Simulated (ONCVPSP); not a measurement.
**LDA (Perdew-Wang 92) ONCV dataset for At, scalar-relativistic all-electron reference.**

- Element: astatine (At)
- Generator: ONCVPSP 4.0.1
- Type: optimised norm-conserving Vanderbilt (ONCV)
- Functional: LDA (Perdew-Wang 92)
- Relativity: scalar-relativistic
- Frozen core: [Kr] 4d10 4f14
- Valence charge: 25
- Reference configuration: 5s2 5p6 5d10 6s1.5 6p5.5
- Partial waves: 5s+6s: rc 1.50 bohr, ncon 4, nbas 8, qcut 8.8 1/bohr, 2 projectors; 5p+6p: rc 1.35 bohr, ncon 4, nbas 8, qcut 8.2 1/bohr, 2 projectors; 5d: rc 1.05 bohr, ncon 5, nbas 8, qcut 9 1/bohr, 2 projectors, debl 3.3 Ha
- Local potential: polynomial inside 0.75 bohr (lpopt 5, dvloc0 3 Ha)
- Core correction: Teter function, fcfact 4.75, rcfact 1.3

All-electron outer shells of the reference configuration (LDA (PZ), scalar-relativistic, ld1.x):

```tsv
shell	level (eV)	outermost node (bohr)	outermost maximum (bohr)
4d	-489.39	0.18	0.37
4f	-195.72	–	0.33
5s	-187.57	0.43	0.74
5p	-117.74	0.46	0.81
5d	-40.51	0.49	0.97
6s	-20.15	0.93	1.70
6p	-7.16	1.07	2.16
```

Estimate the cutoffs (Ha) at which the residual kinetic energy of the hardest occupied pseudo-wave falls to 1 and 0.1 mHa per electron.

40 Ha and 94 Ha.

Does the potential have ghost states?

Ghosts flagged at negative energy: s at -165.0 eV; GHOST(+) flagged for p at 205.9 eV. A true bound ghost makes a file unfit for plane-wave use.

Which valence shell sets the plane-wave cutoff?

5d: 40 Ha for 1 mHa per electron, against 29 Ha for 6s.

Tests: 5s2 5p6 5d10 6s2 6p5; 5s2 5p6 5d10 6s2 6p4; 5s2 5p6 5d10 6s2 6p3; 5s2 5p6 5d10 6s1 6p5. Which has the largest error in its energy relative to the reference configuration, and how large is it?

5s2 5p6 5d10 6s2 6p3, with -13 meV (all-electron minus pseudo) on +23.19 eV.

Time and hardware: the ONCVPSP run behind this took 4.6 s of wall time on one thread (processor not recorded). Launch command: `oncvpsp.x < At.dat > At.out`.
